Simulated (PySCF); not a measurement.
# The third ionisation energy along the 6p block

Calculated with PySCF 2.14 from differences of total energies of unrestricted determinants, without spin-orbit coupling. Values in eV. The last column holds reference values (NIST; (s) semi-empirical, (t) theoretical, else measured). Unmarked ones compare directly (S terms, centres of terms, or small fine structure); those marked * lie between the lowest fine-structure levels and include a spin-orbit shift.

```tsv
element	configurations	PBE	PBE0	r2SCAN	SCS-MP2 (valence)	SCS-MP2 (valence and next inner shell)	CCSD (valence)	reference
Tl (aug-cc-pwCVTZ-PP with ECP60MDF, ECP)	[Xe] 4f14 5d10 6s1 → [Xe] 4f14 5d10	30.304	29.955	30.119	n/a	29.703	n/a	29.852
Pb (aug-cc-pwCVTZ-PP with ECP60MDF, ECP)	[Xe] 4f14 5d10 6s2 → [Xe] 4f14 5d10 6s1	32.095	31.748	31.840	30.474	31.936	30.531	31.937
Bi (aug-cc-pwCVTZ-PP with ECP60MDF, ECP)	[Xe] 4f14 5d10 6s2 6p1 → [Xe] 4f14 5d10 6s2	23.644	23.672	23.743	23.260	23.474	23.323	25.571 *
Po (aug-cc-pwCVTZ-PP with ECP60MDF, ECP)	[Xe] 4f14 5d10 6s2 6p2 → [Xe] 4f14 5d10 6s2 6p1	26.115	26.181	26.276	25.840	26.064	25.935	27.3 ± 0.7 (s) *
At (aug-cc-pwCVTZ-PP with ECP60MDF, ECP)	[Xe] 4f14 5d10 6s2 6p3 → [Xe] 4f14 5d10 6s2 6p2	28.611	28.728	28.874	28.487	28.712	28.609	26.58 ± 0.05 (s) *
Rn (aug-cc-pwCVTZ-PP with ECP60MDF, ECP)	[Xe] 4f14 5d10 6s2 6p4 → [Xe] 4f14 5d10 6s2 6p3	28.686	28.691	28.617	28.272	28.472	28.333	29.4 ± 1 (s) *
```

For Po, At, Rn a determinant mixes LS terms or the coupling is close to jj, so these rows are model values.

"Valence" correlates the outer s and p shells and, in groups 3 to 12 and the f block, the outer d or f shell, open or full, or the next shell where the ion has no valence electron left; the wider scheme adds the next inner shell.
